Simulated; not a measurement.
Reactions of CH5AlBFO, SMILES `C[BH][Al]([OH])[F]`.

Isolated molecules relaxed with PBE0-D4/def2-TZVP; ΔE leaves out vibrations. CCSD(T)/CBS adds triple-zeta CCSD(T) − MP2 to the extrapolated MP2 energy (def2 sets, frozen cores). This one scheme is used for every species. Functionals use def2-TZVPP. For Br, Se outer-core shells are correlated without core-valence functions, which leaves a few kJ/mol of doubt a bond. Scalar relativity is left out up to krypton. Each species was taken in one conformer, which may not be the lowest. Close contacts that the SMILES don't draw, and that count in the energies: Cl···Al 2.59 Å in `[OH][Al]([F])[CH2]Cl`; Se···Al 2.74 Å in `[OH][Al]([F])[CH2][SeH]`.

| reaction | CCSD(T)/CBS(def2) (kJ/mol) |
| --- | --- |
| `C[BH][Al]([OH])[F]` + `[ZnH2]` → `[OH][Al]([F])[ZnH]` + `BC` | -66 |
| `C[BH][Al]([OH])[F]` + `N[SiH](N)S` → `[OH][Al]([F])[SH]` + `CB[SiH](N)N` | -29 |
| `C[BH][Al]([OH])[F]` + `C=C(F)Br` → `C=C(Br)BC` + `[OH][Al]([F])[F]` | -327 |
| `C[BH][Al]([OH])[F]` + `N[SiH2]CCl` → `[OH][Al]([F])[CH2]Cl` + `CB[SiH2]N` | 0 |
| `C[BH][Al]([OH])[F]` + `S=CS` → `CBC=S` + `[OH][Al]([F])[SH]` | -165 |
| `C[BH][Al]([OH])[F]` + `[SiH3]C[SeH]` → `[OH][Al]([F])[CH2][SeH]` + `CB[SiH3]` | -22 |
| `C[BH][Al]([OH])[F]` + `CC(C)[O][AlH2]` → `C[BH][Al]([CH3])[F]` + `CC(O)[O][AlH2]` | 154 |
| `C[BH][Al]([OH])[F]` + `CNC[SeH]` → `CBNC` + `[OH][Al]([F])[CH2][SeH]` | ? |
| `C[BH][Al]([OH])[F]` + HCl → `[OH][Al]([F])[Cl]` + `BC` | ? |
| `C[BH][Al]([OH])[F]` + `CC[SiH2][SeH]` → `CB[SiH2]CC` + `[OH][Al]([F])[SeH]` | ? |

(1) Fill in the missing values. (Estimate.)

Largest T1 diagnostic: 0.019, for `CBC=S`.

## Answers

(1) Computed: `C[BH][Al]([OH])[F]` + `CNC[SeH]` → `CBNC` + `[OH][Al]([F])[CH2][SeH]`: -256.6 kJ/mol; `C[BH][Al]([OH])[F]` + HCl → `[OH][Al]([F])[Cl]` + `BC`: -180.5 kJ/mol; `C[BH][Al]([OH])[F]` + `CC[SiH2][SeH]` → `CB[SiH2]CC` + `[OH][Al]([F])[SeH]`: -51.8 kJ/mol.

Wall-clock times of runs on species here (2 to 16 atoms): PBE0-D4/def2-TZVPP single point (28 runs), 0.2 to 5.5 s each on 2 to 4 threads; PBE0-D4/def2-TZVP relaxation (28 runs), 0.65 s to 2.5 min each on 2 to 4 threads; CCSD(T)/def2-TZVPP single point (26 runs), 0.25 s to 9.4 min each on 2 to 4 threads, plus one NVIDIA H100 GPU for 3 of the runs; PBE0-D4/def2-TZVP vibrational analysis (24 runs), 1.5 s to 9.6 min each on 2 to 4 threads. They ran on various AMD EPYC, Arm Neoverse and Intel Xeon processors (where recorded). Some hosts and some GPUs were shared with other jobs. The program was a development build.
